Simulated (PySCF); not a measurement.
C6H13O, SMILES C[C](C)CC(C)O, multiplicity 2.

Coordinates come from a B3LYP-D3(BJ)/def2-SVP optimisation. The isomer is the one that the SMILES or the coordinates give; other isomers of the formula were not compared. Other conformers were not sampled.

All values below come from ωB97X/def2-TZVP (PySCF).

The molecule is in vacuum.

```
Quantity                                                                                                        Result
---------------------------------------------------------------------------------------------  -----------------------
total energy                                                                                        -311.67383 hartree
α spin, highest occupied and lowest empty level                                                      -7.10 and 2.82 eV
β spin, highest occupied and lowest empty level                                                     -10.21 and 1.52 eV
dipole moment                                                                                                   1.53 D
quadrupole, principal values (traceless, Buckingham form, about the centre of nuclear charge)   -5.10, -1.03, 6.13 D·Å
⟨S²⟩                                                                                           0.756 (pure state 0.75)
```
